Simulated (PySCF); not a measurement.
## TDDFT excited states: C5H10OSi

Compound: C5H10OSi.
SMILES with atom numbers: `[CH2:1]=[C:2]1[SiH2:3][C@H:4]1[CH2:5][O:6][CH3:7]` (hydrogens: H8, H9 on C1; H10, H11 on Si3; H12 on C4; H13, H14 on C5; H15, H16, H17 on C7)

Method used: TDDFT CAM-B3LYP/def2-SVPD, vertical, gas phase, core orbitals frozen in the response in PySCF. Isolated species at its GFN2-xTB geometry (one conformer only). Torsions of this conformer, `[CH2:1]=[C:2]1[SiH2:3][C@H:4]1[CH2:5][O:6][CH3:7]`: Si3–C4–C5–O6 -59°, C4–C5–O6–C7 -68°.

```json
{"state": "S1", "λ (nm)": "240.3", "E (eV)": "5.16", "f": "0.0004", "main configurations (H = HOMO, L = LUMO)": "H→L (82%), H-1→L (10%)"}
{"state": "S2", "λ (nm)": "202.7", "E (eV)": "6.12", "f": "0.013", "main configurations (H = HOMO, L = LUMO)": "H-3→L (52%), H-2→L (21%), H-1→L (20%)"}
{"state": "S3", "λ (nm)": "192.0", "E (eV)": "6.46", "f": "0.227", "main configurations (H = HOMO, L = LUMO)": "H→L+1 (74%)"}
{"state": "S4", "λ (nm)": "187.6", "E (eV)": "6.61", "f": "0.147", "main configurations (H = HOMO, L = LUMO)": "H-1→L (56%), H→L+1 (11%)"}
{"state": "S5", "λ (nm)": "184.8", "E (eV)": "6.71", "f": "0.049", "main configurations (H = HOMO, L = LUMO)": "H-1→L+1 (83%)"}
{"state": "S6", "λ (nm)": "180.9", "E (eV)": "6.85", "f": "0.032", "main configurations (H = HOMO, L = LUMO)": "H→L+2 (64%), H→L+5 (13%)"}
{"state": "S7", "λ (nm)": "175.2", "E (eV)": "7.08", "f": "0.0098", "main configurations (H = HOMO, L = LUMO)": "H-3→L+1 (34%), H-2→L+1 (21%), H→L+5 (13%)"}
{"state": "S8", "λ (nm)": "173.1", "E (eV)": "7.16", "f": "0.056", "main configurations (H = HOMO, L = LUMO)": "H-1→L+2 (36%), H-2→L+1 (23%), H-2→L (10%)"}
```

Triplets (Tamm–Dancoff): T1 4.12 eV, H-1→L (44%), H-2→L (33%); T2 4.69 eV, H→L (75%), H-1→L (11%); T3 5.13 eV, H→L+1 (72%), H-1→L+1 (14%).

The lowest singlet comes at 240 nm (498 kJ/mol) in the ultraviolet; it is dark (f under 0.0005); its leading configuration is HOMO→LUMO (82%). The strongest level in the table is S3 at 6.46 eV (192 nm, f = 0.227). Löwdin shares by element: HOMO carbon 39% or more, silicon 22%, oxygen 10% (atoms not listed hold the other 30%); LUMO carbon 60% or more, silicon 10% (atoms not listed hold the other 30%). The oscillator strengths of these states sum to 0.533; summed over the whole spectrum of an exact calculation they would give the number of electrons, 62 (Thomas–Reiche–Kuhn). Of the 8 states listed, 6 reach f = 0.01 and 1 stays under 0.0005. Orbital energies (eV): HOMO-3 -9.51, HOMO-2 -9.38, HOMO-1 -8.66, HOMO -8.36, LUMO 0.60, LUMO+1 1.00, LUMO+2 1.32. Singlets were solved by full linear response, triplets in the Tamm–Dancoff approximation.

Run time: the TDDFT CAM-B3LYP/def2-SVPD run behind this (17 atoms in its input) needed 96 s (wall time) on one thread of Arm Neoverse N1, with a peak memory of 1.1 GiB. The host was shared with other jobs, which can slow a run.
